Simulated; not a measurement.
Compare A (`BC#CF`) with its isomer B (`FC1=CB1`).

Program: an electronic-structure code. Geometries: PBE0-D4/def2-TZVP. ΔE: electronic, gas phase. CCSD(T)/CBS is the MP2 limit (def2-TZVPP, def2-QZVPP) plus CCSD(T) − MP2 in def2-TZVPP, frozen cores. DFT in def2-TZVPP.

**Question.** Which isomer does CCSD(T)/CBS put lower? Give the gap. (Best estimate.)

**Answer.** Computed: B, by 93.5 kJ/mol.

**Question.** Give E(B) − E(A) in kJ/mol with PBE-D4, B2PLYP, ωB97M-V, CCSD(T)/def2-SVP, BLYP-D4, CCSD/def2-TZVPP, r2SCAN-D4. (Best estimate.)

**Answer.** Computed: PBE-D4 -103.8, B2PLYP -87.9, ωB97M-V -105.2, CCSD(T)/def2-SVP -93.0, BLYP-D4 -79.1, CCSD/def2-TZVPP -91.2, r2SCAN-D4 -105.5. None reverses the order clearly.

**Question.** Does the order hold for the free energy at 298.15 K (harmonic terms from PBE0-D4)? (Best estimate.)

**Answer.** Computed: Yes: G(B) − G(A) = -85.5 kJ/mol.

Largest T1 diagnostic: 0.014.

From BLYP to BHLYP (50 % exact exchange), in def2-TZVPP and without D4, E(B) − E(A) moves by −18.8 kJ/mol. In def2-TZVPP, CCSD(T) changes the Hartree–Fock value by −3.7 kJ/mol (the triples alone add +0.4 kJ/mol) and MP2 changes it by −5.7 kJ/mol.

Wall times of runs on species here (6 atoms): CCSD(T)/def2-SVP single point (2 runs), 0.5 to 1.1 s each; PBE0-D4/def2-TZVP vibrational analysis (2 runs), 20 to 44 s each. They ran on 2 threads of AMD EPYC 9R45 or Arm Neoverse V1. The hosts were shared, and the program was a development build.
